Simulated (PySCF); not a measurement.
Vertical excitations of a molecule C3H4N2 from PySCF with TDDFT-ωB97X/def2-SVPD, as energy in eV (oscillator strength): 6.87 (0.092), 7.07 (0.005), 7.13 (0.072), 7.62 (0.025), 7.93 (0.003), 8.42 (0.031), 8.53 (0.385), 8.60 (0.291), 8.69 (0.027), 8.82 (0.006). Lowest triplet (TDA): 4.71 eV. Geometry optimised at B3LYP-D3(BJ)/def2-SVP. The values are those of a single conformer.

Pick the molecule that these values belong to.
A) C1=NCN=C1
B) c1c[nH]cn1
C) c1cn[nH]c1
D) C/N=C\C#N

C, c1cn[nH]c1
